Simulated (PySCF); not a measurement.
From one molecule to another.

First species: C₄H₁₁ClSi₂.
InChI=1S/C4H11ClSi2/c1-4-6-3-7(4)2-5/h4,7H,2-3,6H2,1H3/t4-,7-/m1/s1

Second species: C₃H₁₀N₂Si₂.
Structure used (GFN2-xTB), in Å, numbered top down from 1:
```
atom  x, y, z in Å
N1    -2.9897    2.0041    1.2529
C2    -2.5456    0.9604    1.0909
Si3   -1.7920   -0.7300    0.8180
C4    -0.6696   -0.5764   -0.7082
C5     0.2335    0.6660   -0.6919
N6     1.0675    0.7718    0.4767
Si7    2.4389   -0.2269    0.7493
H8    -2.9050   -1.6526    0.5813
H9    -1.0648   -1.0442    2.0508
H10   -0.0361   -1.4632   -0.7748
H11   -1.2740   -0.5505   -1.6175
H12    0.8941    0.6364   -1.5637
H13   -0.3879    1.5651   -0.7686
H14    0.5494    1.0929    1.2807
H15    2.1554   -1.6635    0.9350
H16    3.0387    0.3077    1.9674
H17    3.2805   -0.0851   -0.4388
```

Levels: CAM-B3LYP/def2-SVPD for dipole moment, HOMO energy, LUMO energy, HOMO–LUMO gap, static isotropic polarisability and electronic spatial extent ⟨r²⟩ about the centre of nuclear charge; TDDFT CAM-B3LYP/def2-SVPD for lowest singlet excitation; TDA CAM-B3LYP/def2-SVPD for lowest triplet excitation (Tamm–Dancoff); GFN2-xTB for rotational constant A and rotational constant C. Geometries: GFN2-xTB. Each structure is a single optimised conformer of the isolated species, non-relativistic unless stated. Electronic properties by PySCF.

The conformers computed, where there is a choice (atom-mapped SMILES and torsion angles):
- `[CH3:1][C@@H:2]1[SiH2:3][CH2:4][Si@H:5]1[CH2:6][Cl:7]`: C4–Si5–C6–Cl7 -74°
- `[N:1]#[C:2][SiH2:3][CH2:4][CH2:5][NH:6][SiH3:7]`: C2–Si3–C4–C5 46°, Si3–C4–C5–N6 56°, C4–C5–N6–Si7 73°

Question: Which of the two has the higher LUMO energy, and by how much?

Answer: The first: 0.67 eV against 0.45 eV, a difference of 0.22 eV.

Question: Which of the two has the higher T1 energy, and by how much?

Answer: The first: 5.87 eV against 5.70 eV, a difference of 0.17 eV.

Question: Which has the higher HOMO energy?

Answer: The second: -8.50 eV against -8.72 eV, a difference of 0.22 eV.

Question: Which of the two has the higher rotational constant C, and by how much?

Answer: The second: 0.810 GHz against 0.642 GHz, a difference of 0.168 GHz.

Question: Which has the higher rotational constant A?

Answer: The second: 3.029 GHz against 2.821 GHz, a difference of 0.208 GHz.

Question: Which has the higher HOMO–LUMO gap?

Answer: The first: 9.39 eV against 8.95 eV, a difference of 0.44 eV.

Question: Which of the two has the higher ⟨r²⟩, and by how much?

Answer: The first: 1772 bohr² against 1499 bohr², a difference of 273 bohr².

Question: Which of the two has the higher dipole moment, and by how much?

Answer: The second: 3.56 D against 1.93 D, a difference of 1.63 D.

On the first: The dipole equals about 6.4 × 10⁻³⁰ C·m (1 D = 3.33564 × 10⁻³⁰ C·m). In wavenumbers S1 is 50500 cm⁻¹ (1 eV = 8065.54 cm⁻¹).

On the second: In wavenumbers S1 is 48200 cm⁻¹ (1 eV = 8065.54 cm⁻¹). The principal polarisabilities are 88.3, 94.0 and 108.9 au; their mean is the isotropic value.

Run times: of two timed runs behind this (TDDFT CAM-B3LYP/def2-SVPD; inputs of 17 to 18 atoms), the shorter took 63 s of wall time and the longer 2.1 min, on one thread of Arm Neoverse N1 or Arm Neoverse V2. The hosts were shared with other jobs.
